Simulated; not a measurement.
A nudged elastic band was laid between two geometries of C₂H₆OSSi (11 atoms, charge 0, multiplicity 1).

All numbers below come from RKS B3LYP/def2-SVP.

```json
{
  "movable images": "9",
  "climbing image": "yes",
  "spring": "5.0 eV/Å²",
  "optimiser": "quadratic models (default)",
  "start path": "through a guess of the saddle point",
  "force threshold": "0.05 eV/Å",
  "iteration limit": "48",
  "end points": "relaxed"
}
```

Initial state:

```xyz
11
Properties=species:S:1:pos:R:3
C 0.240 0.358 1.850
C 0.469 0.301 0.527
O 1.376 1.132 -0.064
Si -0.362 -0.982 -0.581
S -0.620 -0.048 -2.531
H -0.473 -0.322 2.321
H 0.767 1.076 2.486
H 1.250 1.103 -1.027
H -1.639 -1.453 0.019
H 0.528 -2.137 -0.885
H -1.470 0.914 -2.095
```

Final state:

```xyz
11
Properties=species:S:1:pos:R:3
C 0.280 0.732 2.557
C 0.177 0.512 1.242
O 1.031 1.030 0.328
Si -0.917 -2.221 -2.696
S -0.304 -0.151 -2.624
H -0.443 0.285 3.240
H 1.079 1.355 2.965
H 0.771 0.735 -0.557
H -0.628 -0.116 0.836
H 0.551 -2.644 -2.628
H -1.532 0.425 -2.642
```

Question: Which bonds break or form, and what moves?

Answer: Bonds broken: C2–Si4, Si4–H9. Bonds formed: C2–H9. C2H6OSSi becomes C2H4O + H2SSi.

Question: Give the energies along the band, and the barrier.

Answer: The forces met the threshold. The highest image is number 4 of 0 to 10, 2.66 eV above the first end and 1.30 eV above the last; the last end lies 1.36 eV above the first. Neighbouring images differ by up to 2.1 eV, so the band resolves the path poorly. A vibrational analysis at the climbing image gives one clearly imaginary mode, 1062i cm⁻¹: a first-order saddle point. The orbitals stay closed-shell, which can raise the energy where a bond breaks towards radicals; this wasn't checked here.

| image | path coordinate (Å) | energy (eV) | C2–Si4 (Å) | Si4–H9 (Å) | C2–H9 (Å) |
| --- | --- | --- | --- | --- | --- |
| 0 | 0.00 | 0.00 | 1.89 | 1.49 | 2.79 |
| 1 | 0.89 | 0.03 | 1.90 | 1.49 | 2.81 |
| 2 | 1.77 | 0.06 | 1.90 | 1.49 | 2.83 |
| 3 | 2.66 | 0.59 | 1.88 | 1.46 | 2.33 |
| 4 | 3.55 | 2.66 | 2.19 | 1.55 | 1.50 |
| 5 | 4.35 | 1.56 | 2.84 | 2.05 | 1.13 |
| 6 | 5.15 | 1.40 | 3.29 | 2.63 | 1.10 |
| 7 | 5.95 | 1.38 | 3.64 | 3.01 | 1.10 |
| 8 | 6.75 | 1.37 | 4.07 | 3.38 | 1.10 |
| 9 | 7.55 | 1.36 | 4.50 | 3.73 | 1.10 |
| 10 | 8.35 | 1.36 | 4.92 | 4.12 | 1.10 |

Question: What is the geometry of the highest image?

Answer: 
```xyz
11
Properties=species:S:1:pos:R:3
C 0.479 0.016 1.882
C 0.262 0.325 0.590
O 0.661 1.477 0.034
Si -0.810 -1.037 -0.746
S -0.024 -0.113 -2.562
H 0.035 -0.882 2.316
H 1.115 0.643 2.514
H 0.626 1.385 -0.942
H -1.176 -0.044 0.384
H 0.106 -2.157 -0.412
H -1.211 0.330 -3.038
```

The band took 18 iterations and of the order of 12 core-minutes.

Run time: 6.4 min on 2 threads of Arm Neoverse V2 (shared host), peak memory 0.24 GiB.
